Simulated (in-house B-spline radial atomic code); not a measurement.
Radial electron density of Lr³⁺, [Rn] 5f14. Computed with an all-electron radial atomic-structure program (B-spline basis): scalar-relativistic (X2C) Hartree-Fock, spin-polarised, averaged over the determinants with the given up and down occupations, Fermi nucleus of rms radius 5.94651 fm.

One-electron X2C: radii and densities carry no picture-change correction, so inner-shell <1/r> comes out high (for 1s by about 2 % at Z = 33, 5 % at 54, 10 % at 75, 30 % at 118) and <r> low.

Columns: r (bohr), 4πr²n(r) (electrons per bohr), bar.

```
0.000194    13.33 ###
0.000241    17.13 ####
  0.0003     21.8 #####
0.000372    27.38 ######
0.000462    34.17 #######
0.000574    42.35 #########
0.000713    52.07 ###########
0.000885    63.43 #############
  0.0011    76.62 ################
 0.00137    91.63 ###################
  0.0017    107.7 #######################
 0.00211    124.6 ##########################
 0.00262    141.1 #############################
 0.00325    155.8 #################################
 0.00404    166.9 ###################################
 0.00502    172.4 ####################################
 0.00623    170.7 ####################################
 0.00774    162.1 ##################################
 0.00961    148.9 ###############################
  0.0119      137 #############################
  0.0148    133.6 ############################
  0.0184    145.2 ##############################
  0.0229    171.3 ####################################
  0.0284      199 ##########################################
  0.0353    210.5 ############################################
  0.0438      196 #########################################
  0.0544    170.5 ####################################
  0.0676    165.9 ###################################
   0.084    190.7 ########################################
   0.104      206 ###########################################
    0.13      176 #####################################
   0.161    137.7 #############################
     0.2    141.2 ##############################
   0.248      156 #################################
   0.308    124.7 ##########################
   0.383    74.11 ###############
   0.476    56.65 ############
   0.591    57.31 ############
   0.734    47.55 ##########
   0.911    32.58 #######
    1.13    21.47 ####
    1.41    12.95 ###
    1.75    6.347 #
    2.17    2.259 
    2.69    0.538 
    3.35  0.07453 
    4.16  0.00572 
    5.16 0.0002152
```

On this grid the curve has 5 maxima, near 0.00502, 0.0353, 0.104, 0.248, 0.591 bohr.

The 5f down radial function P(r) = rR(r), positive near the nucleus:

| r (bohr) | P |
| --- | --- |
| 0.0148 | 0.001214 |
| 0.0229 | 0.005309 |
| 0.0353 | 0.02106 |
| 0.0544 | 0.07322 |
| 0.084 | 0.2097 |
| 0.13 | 0.4461 |
| 0.2 | 0.5853 |
| 0.308 | 0.2274 |
| 0.476 | -0.6168 |
| 0.734 | -1.106 |
| 1.13 | -0.8538 |
| 1.75 | -0.3863 |
| 2.69 | -0.1055 |
| 4.16 | -0.01263 |

Cost: the run behind this needed 0.81 s of wall time on one thread (processor not recorded).
